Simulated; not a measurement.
Sr4+, configuration [Ar] 3d10 4s2 4p2 5s2 (not the ground configuration).

Calculated with a radial shooting solver on a logarithmic mesh with Libxc functionals: Dirac Kohn-Sham, PBE, spin-unpolarised, spherical densities, point nucleus; open shells fill j = l - 1/2 first.

Energy parts (hartree):
part                       energy
total                 -3172.91475
kinetic                3268.90772
electron-nucleus      -7582.17057
Hartree                1243.37957
exchange-correlation   -103.03147

Orbitals (lengths in bohr, moments of r in powers of bohr):
\begin{tabular}{lrrrrr}
orbital & occ. & eigenvalue (hartree) & <r> & <r^2> & small-component weight \\ \hline
1s1/2 & 2 & -587.8687 & 0.03916 & 0.002067 & 1.91e-02 \\
2s1/2 & 2 & -81.62427 & 0.1722 & 0.03500 & 3.84e-03 \\
2p1/2 & 2 & -74.50157 & 0.1474 & 0.02668 & 3.83e-03 \\
2p3/2 & 4 & -71.98624 & 0.1516 & 0.02809 & 3.73e-03 \\
3s1/2 & 2 & -14.57015 & 0.4911 & 0.2769 & 9.71e-04 \\
3p1/2 & 2 & -11.98080 & 0.4902 & 0.2806 & 9.19e-04 \\
3p3/2 & 4 & -11.59366 & 0.5005 & 0.2923 & 8.91e-04 \\
3d3/2 & 4 & -7.04789 & 0.4927 & 0.2950 & 7.77e-04 \\
3d5/2 & 6 & -6.97994 & 0.4962 & 0.2991 & 7.69e-04 \\
4s1/2 & 2 & -3.48697 & 1.261 & 1.793 & 2.19e-04 \\
4p1/2 & 2 & -2.77449 & 1.371 & 2.133 & 1.88e-04 \\
4p3/2 & 0 & -2.71695 & 1.394 & 2.204 & 1.83e-04 \\
4d3/2 & 0 & -1.64941 & 1.742 & 3.492 & 1.23e-04 \\
4d5/2 & 0 & -1.64217 & 1.750 & 3.523 & 1.22e-04 \\
5s1/2 & 2 & -1.32668 & 2.718 & 8.227 & 6.81e-05 \\
5p1/2 & 0 & -1.10732 & 2.995 & 10.03 & 5.97e-05 \\
5p3/2 & 0 & -1.09265 & 3.029 & 10.26 & 5.88e-05 \\
\end{tabular}

The highest occupied level is 5s1/2 at -36.101 eV. The configuration is held as typed, so some empty levels lie below it. The density falls to 0.001 e/bohr^3 at r = 4.13 bohr. Summed over all electrons, <r^2> = 29.80 bohr^2, which gives a Langevin (diamagnetic) susceptibility term of -23.6 x 10^-6 cm^3/mol.

The calculation behind this took 0.16 s on one thread (processor not recorded).
